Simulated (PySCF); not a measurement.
## Lu(CH3)3 at several levels of theory

Computed with PySCF 2.14.0 (density fitting, no spin-orbit coupling) at the geometry relaxed with TPSS:

```xyz
13
Lu(CH3)3 (singlet in the valence; each metal's 4f electrons, 14 of them, lie in its core potential, out of spins and levels)
Lu    0.0000    0.0000    0.7055
C     2.2186   -0.0029   -0.0274
H     2.3423    0.6834   -0.8944
H     2.9684    0.3299    0.7255
H     2.5509   -1.0061   -0.3737
C    -1.1068    1.9228   -0.0274
H    -1.7630    1.6868   -0.8944
H    -1.7699    2.4058    0.7255
H    -0.4042    2.7121   -0.3737
C    -1.1118   -1.9199   -0.0274
H    -0.5793   -2.3702   -0.8944
H    -1.1985   -2.7357    0.7255
H    -2.1467   -1.7061   -0.3737
```

```
    level                                                 basis    state  HOMO (eV)  gap (eV)  charge on Lu1 (e)  population of f-type functions on Lu1 (polarisation alone where 4f lies in the core)  dipole about the centre of mass (D)  largest force component (eV/Å)
     TPSS     Lu lcecp-1-SVP with ECP60, C def2-SVP, H def2-SVP  singlet      -5.15      2.94               1.00                                                                                  0.02                                 3.67                            0.01
     PBE0                                              the same  singlet      -6.31      4.57               1.06                                                                                  0.03                                 3.77                            0.29
CAM-B3LYP                                              the same  singlet      -7.66      6.55               1.01                                                                                  0.03                                 3.88                            0.29
    B3LYP                                              the same  singlet      -6.07      4.00               0.97                                                                                  0.02                                 3.69                            0.13
     TPSS  Lu lcecp-1-TZVP with ECP60, C def2-TZVP, H def2-TZVP  singlet      -5.25      2.98               1.49                                                                                  0.02                                 3.86                            0.30
```

In the lcecp rows the 4f levels are missing from HOMO and gap, and the state counts the valence alone.

Charges are Mulliken's, which hang on the basis. The relaxation used the grid (50, 194), these runs (75, 302) or, all-electron (x2c bases, spin-free X2C Hamiltonian), (99, 590).

What does M06-L with Lu lcecp-1-SVP with ECP60, C def2-SVP, H def2-SVP give here?

state singlet, HOMO (eV) -5.21, gap (eV) 3.84, charge on Lu1 (e) 1.22, population of f-type functions on Lu1 (polarisation alone where 4f lies in the core) 0.02, dipole about the centre of mass (D) 4.05, largest force component (eV/Å) 0.31. Time: 12 s on 2 threads of Intel(R) Xeon(R) 6975P-C (Granite Rapids) (shared host), from an already converged density.

In the first row's basis the gap widens with exact exchange: 2.9 to 3.8 eV for TPSS, M06-L (none); 4.0 to 4.6 eV for B3LYP, PBE0 (a fixed share); 6.6 eV for CAM-B3LYP (rising or full at long range).

No frequency check is given that shows the relaxed geometry to be a minimum. An lcecp potential fixes the number of 4f electrons, so in runs with it no electron can move into or out of that shell.
